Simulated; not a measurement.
Gas-phase electronic energies from the program, PBE0-D4/def2-TZVP geometries. CCSD(T)/CBS is the MP2 limit (def2-TZVPP, def2-QZVPP) plus CCSD(T) − MP2 in def2-TZVPP, frozen cores. This one scheme is used for every species. def2 core potentials past Kr. For Sn outer-core shells are correlated without core-valence functions, which leaves a few kJ/mol of doubt a bond. One conformer a species, not always the lowest.

Reaction (ligand exchange at the Sn–N bond): `[CH3][SnH]([F])[NH]C(C)(C)C` + H₂S → `[CH3][SnH]([F])[SH]` + `CC(C)(C)N`

```tsv
species	MP2/def2-SVP energy (Eh)
`[CH3][SnH]([F])[NH]C(C)(C)C`	-565.68600
H₂S	-398.70951
`[CH3][SnH]([F])[SH]`	-751.48314
`CC(C)(C)N`	-212.93472
```

(1) Work out ΔE.

Largest T1 diagnostic among the species: 0.013.

Answers

(1) ΔE = (-751.48314) + (-212.93472) − (-565.68600) − (-398.70951) = -0.02235 Eh = -58.7 kJ/mol. CCSD(T)/CBS gives -61.2 kJ/mol.

The D4 term adds +12.5 kJ/mol with B3LYP and +7.6 kJ/mol with PBE0; it sums over pairs of atoms, weighted by their polarisabilities, and B3LYP, whose exchange is more repulsive, gets the larger term. In def2-TZVPP, CCSD(T) changes the Hartree–Fock value by +23.2 kJ/mol (the triples alone add +2.6 kJ/mol) and MP2 changes it by +22.5 kJ/mol. Leaving LDA and LC-ωPBE aside and taking each functional with its dispersion term where it has one, the values, not all of them listed here, spread over 8.3 kJ/mol, from r2SCAN0-D4 to BLYP-D4. LDA lies +10.3 kJ/mol from PBE without D4.

B3LYP here is the variant with VWN-RPA as its local correlation; programs differ in this.

Wall-clock times of runs on species here (3 to 22 atoms): BLYP-D4/def2-TZVPP single point (4 runs), 0.2 to 3.6 s each on 2 to 6 threads, plus one NVIDIA H100 GPU for one of the runs; PBE0-D4/def2-TZVP vibrational analysis (3 runs), 2.9 s to 5.1 min each on 2 to 4 threads. The processor wasn't recorded. Some GPUs were shared, and the program was a development build.
